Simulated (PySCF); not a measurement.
U⁶⁸⁺: ionisation energy

U⁶⁸⁺ [Ar] 3d6 (5D) → U⁶⁹⁺ [Ar] 3d5 (6S), as a difference of total energies. All numbers are calculated (PySCF 2.14, scalar relativity by spin-free X2C-1e, in an uncontracted even-tempered set (17 s from 21 bohr⁻², ratio 2.5; 13 p from 28 bohr⁻², ratio 2.5; 7 d from 28 bohr⁻², ratio 2.5; 4 f from 100 bohr⁻², ratio 2.7; 3 g from 160 bohr⁻², ratio 2.7)). Correlated levels: outer shells: [Ne] frozen; virtual orbitals above 40 to 60 times the deepest correlated orbital energy dropped. The calculations carry no spin-orbit coupling.

```csv
method,ionisation energy (eV)
UHF,8148.1
MP2 (outer shells),8149.4
SCS-MP2 (outer shells),8149.6
CCSD (outer shells),8149.3
CCSD(T) (outer shells),8149.3
```

Spin-orbit coupling is strong in these open shells (close to jj coupling). The scalar numbers leave it out and a first-order estimate fails, so it can dominate the gap to the real levels.

Breit and QED terms and the two-electron picture change are absent.

For comparison: 8090 ± 50 eV (theoretical estimate listed by NIST; NIST Atomic Spectra Database, ionization energies).
